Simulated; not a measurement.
A set of 12 reactions (ligand exchange), with CCSD(T)/CBS values in kJ/mol:

| reaction | ΔE |
| --- | --- |
| `F[SiH](Cl)C#C[SiH2]Cl` + `FCS` → `FCS[SiH2]Cl` + `C#C[SiH](F)Cl` | -24.7 |
| `N[SiH2]CBS` + `N[SiH](N)Cl` → `N[SiH2]N[SiH](N)Cl` + `CBS` | -58.0 |
| `C=C[SiH2][SiH2]Cl` + CH₃NH₂ → `CN[SiH2]Cl` + `C=C[SiH3]` | -67.8 |
| `C[CH]([SiH3])[GeH3]` + `O[Si]1(O)CO1` → `O[Si]1(O[SiH3])CO1` + `C[CH2][GeH3]` | -103.1 |
| `BC(=N)F` + `C[O][AlH][NH2]` → `B[NH][AlH][O]C` + `N=CF` | -121.8 |
| `C[NH][GeH2][Cl]` + `N[SiH](F)Cl` → `F[SiH](Cl)[NH][GeH2][Cl]` + CH₃NH₂ | -2.3 |
| `[SiH3][SiH2][SiH2][GeH3]` + `CN[SiH2]F` → `C[N]([GeH3])[SiH2]F` + `[SiH3][SiH2][SiH3]` | 16.3 |
| `C[SiH2]CF` + `O[SiH2]F` → `C[SiH2]O[SiH2]F` + `CF` | -132.2 |
| `BN[SiH2]NC` + `N=CO` → `BN=CO` + `CN[SiH2]N` | 37.6 |
| `O[Si](O)(O)O[SiH2]F` + `[OH][GaH2]` → `O[Si](O)(O)[O][GaH2]` + `O[SiH2]F` | -11.1 |
| `O[Si](O)(O)O[SiH2]F` + `[OH][Al]([F])[Cl]` → `O[Si](O)(O)[O][Al]([F])[Cl]` + `O[SiH2]F` | -5.7 |
| `O=C[SiH]([SiH3])Cl` + `[OH][Ga]([Br])[Br]` → `[SiH3][O][Ga]([Br])[Br]` + `O=C[SiH2]Cl` | -94.2 |

Isolated molecules relaxed with PBE0-D4/def2-TZVP; ΔE leaves out vibrations. CCSD(T)/CBS is the MP2 limit (def2-TZVPP, def2-QZVPP) plus CCSD(T) − MP2 in def2-TZVPP, frozen cores. This one scheme is used for every species. Functionals use def2-TZVPP. B3LYP here is the variant with VWN-RPA as its local correlation; programs differ in this. For Br, Ga, Ge outer-core shells are correlated without core-valence functions, which leaves a few kJ/mol of doubt a bond. Scalar relativity is left out up to krypton. One conformer a species, not always the lowest. Close contacts that the SMILES don't draw, and that count in the energies: Ga···O 2.20 Å in `O[Si](O)(O)[O][GaH2]`.

Question: Give the mean, mean absolute and largest difference (level minus CCSD(T)/CBS, kJ/mol) for: PBE-D4, r2SCAN-D4, PBE0-D4, B3LYP-D4, ωB97X-V, B2PLYP, PBE, r2SCAN, MP2/def2-TZVPP, SCS-MP2/def2-TZVPP, CCSD/def2-TZVPP, HF/def2-QZVPP, SCS-MP2/def2-QZVPP, MP2/CBS(def2). (An estimate is asked.)

Answer: the program gave:
```json
{"level": "PBE-D4", "mean": "7.0", "mean absolute": "10.5", "largest": "30.8"}
{"level": "r2SCAN-D4", "mean": "1.1", "mean absolute": "4.1", "largest": "-11.7"}
{"level": "PBE0-D4", "mean": "4.1", "mean absolute": "6.9", "largest": "19.7"}
{"level": "B3LYP-D4", "mean": "0.2", "mean absolute": "3.6", "largest": "-10.0"}
{"level": "ωB97X-V", "mean": "0.4", "mean absolute": "1.2", "largest": "3.7"}
{"level": "B2PLYP", "mean": "-0.9", "mean absolute": "3.7", "largest": "-8.5"}
{"level": "PBE", "mean": "7.6", "mean absolute": "10.6", "largest": "30.2"}
{"level": "r2SCAN", "mean": "1.2", "mean absolute": "4.2", "largest": "-12.4"}
{"level": "MP2/def2-TZVPP", "mean": "-2.7", "mean absolute": "3.3", "largest": "-8.1"}
{"level": "SCS-MP2/def2-TZVPP", "mean": "-3.6", "mean absolute": "5.0", "largest": "-13.7"}
{"level": "CCSD/def2-TZVPP", "mean": "-1.4", "mean absolute": "2.8", "largest": "-6.1"}
{"level": "HF/def2-QZVPP", "mean": "-6.5", "mean absolute": "14.5", "largest": "-33.3"}
{"level": "SCS-MP2/def2-QZVPP", "mean": "-3.2", "mean absolute": "4.8", "largest": "-13.3"}
{"level": "MP2/CBS(def2)", "mean": "-1.9", "mean absolute": "2.4", "largest": "-6.9"}
```

The largest T1 diagnostic in the set is 0.015, for `BN=CO` (customary mark 0.02).

CCSD(T)/CBS is a level of theory with its own doubt, and the functionals carry their triple-zeta basis error, so these figures describe this set and don't rank the functionals.

Wall-clock times of runs on species here (5 to 14 atoms): PBE-D4/def2-TZVPP single point (44 runs), 0.7 to 14 s each on 2 to 8 threads, plus one NVIDIA H100 GPU for 8 of the runs; B3LYP-D4/def2-TZVPP single point (44 runs), 0.8 to 23 s each on 2 to 8 threads, plus one NVIDIA H100 GPU for 8 of the runs; wB97X-V/def2-TZVPP single point (44 runs), 1.8 to 29 s each on 2 to 8 threads, plus one NVIDIA H100 GPU for 8 of the runs; MP2/def2-QZVPP single point (36 runs), 3.6 to 42 s each on 2 to 8 threads, plus one NVIDIA H100 GPU for 9 of the runs; CCSD(T)/def2-QZVPP single point (8 runs), 3 s to 9.2 min each on 2 threads, plus one NVIDIA H100 GPU for 5 of the runs; PBE0-D4/def2-TZVP vibrational analysis (33 runs), 7.5 s to 4.7 min each on 2 to 8 threads, plus one NVIDIA H100 GPU for 5 of the runs. They ran on various AMD EPYC, Arm Neoverse and Intel Xeon processors (where recorded). Some hosts and some GPUs were shared, and the program was a development build.
